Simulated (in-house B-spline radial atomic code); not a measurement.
Orbital energies and mean radii along the 20-electron series, configuration [Ar] 3d2. The effective charge is n√(-2ε), a non-relativistic measure. Computed with a B-spline radial code for spherical atoms: Dirac-Hartree-Fock, average of the configuration, finite nuclei.

```tsv
ion	Z	energy of 3p3/2 (Eh)	mean radius of 3p3/2 (bohr)	energy of 3p1/2 (Eh)	mean radius of 3p1/2 (bohr)	effective charge of 3p3/2
Au59+	79	-237.28	0.17592	-254.69	0.16306	65.354
Hg60+	80	-244.84	0.17326	-263.36	0.16022	66.386
Tl61+	81	-252.52	0.17068	-272.2	0.15745	67.419
Pb62+	82	-260.32	0.16816	-281.23	0.15475	68.453
Bi63+	83	-268.25	0.16571	-290.45	0.15212	69.488
Po64+	84	-276.31	0.16333	-299.87	0.14954	70.524
At65+	85	-284.49	0.16101	-309.48	0.14703	71.56
Rn66+	86	-292.8	0.15874	-319.29	0.14457	72.598
Fr67+	87	-301.24	0.15654	-329.3	0.14217	73.636
Ra68+	88	?	?	?	?	?
Ac69+	89	-318.49	0.15228	-349.96	0.13751	75.716
Th70+	90	-327.31	0.15024	-360.61	0.13526	76.757
Pa71+	91	-336.26	0.14824	-371.49	0.13305	77.799
U72+	92	-345.34	0.14628	-382.59	0.13088	78.843
Np73+	93	?	?	?	?	?
Pu74+	94	?	?	?	?	?
Am75+	95	-373.36	0.14069	-417.31	0.12464	81.979
```

**Question.** Fill in the row of Ra68+.

**Answer.** energy of 3p3/2 (Eh): -309.8; mean radius of 3p3/2 (bohr): 0.15438; energy of 3p1/2 (Eh): -339.53; mean radius of 3p1/2 (bohr): 0.13981; effective charge of 3p3/2: 74.676.

**Question.** Fill in the row of Np73+.

**Answer.** energy of 3p3/2 (Eh): -354.55; mean radius of 3p3/2 (bohr): 0.14438; energy of 3p1/2 (Eh): -393.92; mean radius of 3p1/2 (bohr): 0.12876; effective charge of 3p3/2: 79.887.

**Question.** Fill in the row of Pu74+.

**Answer.** energy of 3p3/2 (Eh): -363.89; mean radius of 3p3/2 (bohr): 0.14251; energy of 3p1/2 (Eh): -405.49; mean radius of 3p1/2 (bohr): 0.12668; effective charge of 3p3/2: 80.932.

**Question.** How does the screening of 3p3/2 change?

**Answer.** Z less the effective charge goes from 13.65 at Z = 79 to 13.02 at Z = 95; as the effective charge is taken from the energy by the non-relativistic formula, relativistic binding enters this too.

Cost: 17 timed runs behind this took 0.36 to 0.89 s of wall time each (median 0.49 s), on one thread (processor not recorded).
